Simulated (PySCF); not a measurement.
**$^{19}$F chemical shifts**

- geometry from GFN2-xTB
- GIAO PBE0/pcSseg-1 shieldings
- program: PySCF 2.14.0 with density-fitted response routines
- no solvent, a single conformation, relativity neglected, rapidly exchanging positions averaged

Shieldings were converted by a linear fit to measured shifts: $^{19}$F (scatter 6.0 ppm rms, 7.0 ppm with the 5 outliers that the fit left out vs CFCl3, solution or neat liquid, with a term for F on sp3 carbon). Occasional misses reach two or three times the rms, and more in compound classes unlike the fitted ones.

Question: Give the $^{19}$F shifts of `FC(F)(F)C(F)([SiH3])[SiH3]`, `C=C1CC[C@H]1C(F)=C(F)F`, `C=C(C)/C(F)=C/C`.

Answer: 
```json
{"compound": "[F:1][C:2]([F:3])([F:4])[C:5]([F:6])([SiH3:7])[SiH3:8]", "environment": "F1/3/4: fluorine of a CF3 group (×3)", "δ (ppm)": "-67.1"}
{"compound": "[F:1][C:2]([F:3])([F:4])[C:5]([F:6])([SiH3:7])[SiH3:8]", "environment": "F6: fluorine on an sp3 carbon", "δ (ppm)": "-228.6"}
{"compound": "[CH2:1]=[C:2]1[CH2:3][CH2:4][C@H:5]1[C:6]([F:7])=[C:8]([F:9])[F:10]", "environment": "F9: vinylic fluorine", "δ (ppm)": "-106.5"}
{"compound": "[CH2:1]=[C:2]1[CH2:3][CH2:4][C@H:5]1[C:6]([F:7])=[C:8]([F:9])[F:10]", "environment": "F10: vinylic fluorine", "δ (ppm)": "-124.4"}
{"compound": "[CH2:1]=[C:2]1[CH2:3][CH2:4][C@H:5]1[C:6]([F:7])=[C:8]([F:9])[F:10]", "environment": "F7: vinylic fluorine", "δ (ppm)": "-188.3"}
{"compound": "C=C(C)/C(F)=C/C", "environment": "vinylic fluorine", "δ (ppm)": "-126.1"}
```

Question: Order these by $^{19}$F shift, lowest first.
A. CCC[C@@H](CCl)[C@H](F)Cl
B. FCC1CC=CC1
C. CC(C)c1pcsc1F
D. FC(F)(F)C/P=P/CCP

Answer: B (-215.1 ppm, fluorine on an sp3 carbon), A (-137.1 ppm, fluorine on an sp3 carbon), C (-118.5 ppm, aryl fluorine), D (-59.5 ppm, fluorine of a CF3 group).

Timing: 7 timed runs behind this (PBE0/pcSseg-1 NMR shielding; inputs of 14 to 20 atoms) took 18 to 88 s of wall time each (median 48 s), on one thread of Arm Neoverse V1 (where recorded). Some hosts were shared, so the times are rough.
